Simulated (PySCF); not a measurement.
Stationary points of [PH3]+ at multiplicity 2, optimised with PBE0-D3(BJ)/def2-SVP, unrestricted, density fitting in PySCF. Energies in kcal/mol relative to structure 2; the second column of energies is the same functional in def2-TZVP, the last three are frozen-core wavefunction results in def2-TZVP, all at the same geometries.

Structure 1:

```xyz
4

P      0.0000     0.0000     0.0000
H      1.4067     0.0000     0.0000
H     -0.7034     1.2182     0.0000
H     -0.7034    -1.2182     0.0000
```
Charge +1, spin multiplicity 2.

Structure 2:

```xyz
4

P     -0.0001     0.0000     0.1244
H      1.3654     0.0000    -0.2350
H     -0.6828     1.1825    -0.2350
H     -0.6828    -1.1825    -0.2350
```
Charge +1, spin multiplicity 2.

```csv
structure,point group,nature,def2-SVP,def2-TZVP,HF,CCSD,CCSD(T)
1 trigonal planar,D3h,"first-order saddle, 577i cm⁻¹",2.3,2.7,4.9,3.1,3.0
"2 pyramidal, angles summing to 341°",C3v,minimum,0.0,0.0,0.0,0.0,0.0
```

The coupled-cluster values rest on UHF, with <S²> up to 0.77.
